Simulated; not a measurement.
Reactions of C4H7ClSi, SMILES `C=C[SiH](Cl)C=C`.

Isolated molecules relaxed with PBE0-D4/def2-TZVP; ΔE leaves out vibrations. CCSD(T)/CBS is the MP2 limit (def2-TZVPP, def2-QZVPP) plus CCSD(T) − MP2 in def2-TZVPP, frozen cores. This one scheme is used for every species. Elements past krypton have def2 core potentials. For Sn outer-core shells are correlated without core-valence functions, which leaves a few kJ/mol of doubt a bond. One conformer a species, not always the lowest.

Task: Order these by ΔE at CCSD(T)/CBS, lowest first. (Best estimate.)
A. `C=C[SiH](Cl)C=C` + `BO` → `BOC=C` + `C=C[SiH2]Cl`
B. `C=C[SiH](Cl)C=C` + `[CH3][SnH2][F]` → `C=C[CH2][SnH2][F]` + `C=C[SiH2]Cl`
C. `C=C[SiH](Cl)C=C` + `[SiH3][SiH2]S` → `C=C[SiH2][SiH2]S` + `C=C[SiH2]Cl`

Result: C (+5.7 kJ/mol), B (+41.3 kJ/mol), A (+73.3 kJ/mol).

Largest T1 diagnostic: 0.014, for `BOC=C`.

Wall-clock times of runs on species here: PBE0-D4/def2-TZVP vibrational analysis (6 runs), 13 s to 3.5 min each. They ran on 2 to 4 threads of Arm Neoverse V1 or Arm Neoverse V2 (where recorded). Some shared hosts; development build.
